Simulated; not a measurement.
Ba3+, 53 electrons, occupied as [Kr] 4d9 5s2 5p5 6s1 (not the ground configuration).

Calculated with a radial shooting solver on a logarithmic mesh with Libxc functionals: Dirac Kohn-Sham, PBE, spin-unpolarised, spherical densities, finite nucleus; open shells fill j = l - 1/2 first; Fermi nuclear charge, rms radius 4.8378 fm.

Energy parts (eV):
part                      energy
total                 -221322.42
kinetic                236268.65
electron-nucleus      -536194.64
Hartree                 83953.31
exchange-correlation    -5349.74

Orbitals (lengths in bohr, moments of r in powers of bohr):
[
 {"orbital": "1s1/2", "occ.": "2", "eigenvalue (eV)": "-37269.49", "<1/r>": "60.70", "small-component weight": "4.28e-02"},
 {"orbital": "2s1/2", "occ.": "2", "eigenvalue (eV)": "-5925.715", "<1/r>": "14.25", "small-component weight": "9.24e-03"},
 {"orbital": "2p1/2", "occ.": "2", "eigenvalue (eV)": "-5584.570", "<1/r>": "14.23", "small-component weight": "9.27e-03"},
 {"orbital": "2p3/2", "occ.": "4", "eigenvalue (eV)": "-5202.846", "<1/r>": "12.99", "small-component weight": "8.75e-03"},
 {"orbital": "3s1/2", "occ.": "2", "eigenvalue (eV)": "-1284.490", "<1/r>": "5.122", "small-component weight": "2.79e-03"},
 {"orbital": "3p1/2", "occ.": "2", "eigenvalue (eV)": "-1141.328", "<1/r>": "5.035", "small-component weight": "2.74e-03"},
 {"orbital": "3p3/2", "occ.": "4", "eigenvalue (eV)": "-1067.480", "<1/r>": "4.726", "small-component weight": "2.59e-03"},
 {"orbital": "3d3/2", "occ.": "4", "eigenvalue (eV)": "-816.4083", "<1/r>": "4.587", "small-component weight": "2.47e-03"},
 {"orbital": "3d5/2", "occ.": "6", "eigenvalue (eV)": "-800.6583", "<1/r>": "4.508", "small-component weight": "2.43e-03"},
 {"orbital": "4s1/2", "occ.": "2", "eigenvalue (eV)": "-283.7508", "<1/r>": "2.115", "small-component weight": "8.52e-04"},
 {"orbital": "4p1/2", "occ.": "2", "eigenvalue (eV)": "-231.4392", "<1/r>": "2.013", "small-component weight": "7.89e-04"},
 {"orbital": "4p3/2", "occ.": "4", "eigenvalue (eV)": "-215.7789", "<1/r>": "1.914", "small-component weight": "7.45e-04"},
 {"orbital": "4d3/2", "occ.": "4", "eigenvalue (eV)": "-130.0336", "<1/r>": "1.698", "small-component weight": "6.09e-04"},
 {"orbital": "4d5/2", "occ.": "5", "eigenvalue (eV)": "-127.3183", "<1/r>": "1.674", "small-component weight": "5.98e-04"},
 {"orbital": "5s1/2", "occ.": "2", "eigenvalue (eV)": "-64.6606", "<1/r>": "0.8588", "small-component weight": "2.04e-04"},
 {"orbital": "5p1/2", "occ.": "2", "eigenvalue (eV)": "-49.7513", "<1/r>": "0.7721", "small-component weight": "1.70e-04"},
 {"orbital": "5p3/2", "occ.": "3", "eigenvalue (eV)": "-47.1399", "<1/r>": "0.7394", "small-component weight": "1.59e-04"},
 {"orbital": "5d3/2", "occ.": "0", "eigenvalue (eV)": "-26.3497", "<1/r>": "0.5611", "small-component weight": "9.72e-05"},
 {"orbital": "5d5/2", "occ.": "0", "eigenvalue (eV)": "-26.0326", "<1/r>": "0.5546", "small-component weight": "9.54e-05"},
 {"orbital": "6s1/2", "occ.": "1", "eigenvalue (eV)": "-22.0214", "<1/r>": "0.3813", "small-component weight": "5.34e-05"},
 {"orbital": "6p1/2", "occ.": "0", "eigenvalue (eV)": "-17.8880", "<1/r>": "0.3367", "small-component weight": "4.34e-05"},
 {"orbital": "6p3/2", "occ.": "0", "eigenvalue (eV)": "-17.3330", "<1/r>": "0.3266", "small-component weight": "4.15e-05"}
]

The highest occupied level is 6s1/2 at -22.021 eV. The configuration is held as typed, so some empty levels lie below it. The electron density at the nucleus is 3.228e+05 e/bohr^3. Summed over all electrons, <r^2> = 47.88 bohr^2, which gives a Langevin (diamagnetic) susceptibility term of -37.9 x 10^-6 cm^3/mol. The density falls to 0.001 e/bohr^3 at r = 4.33 bohr.

Time and hardware: the run behind this took 0.13 s (wall time) on one thread of Arm Neoverse V2. The host was shared, so the time is rough.
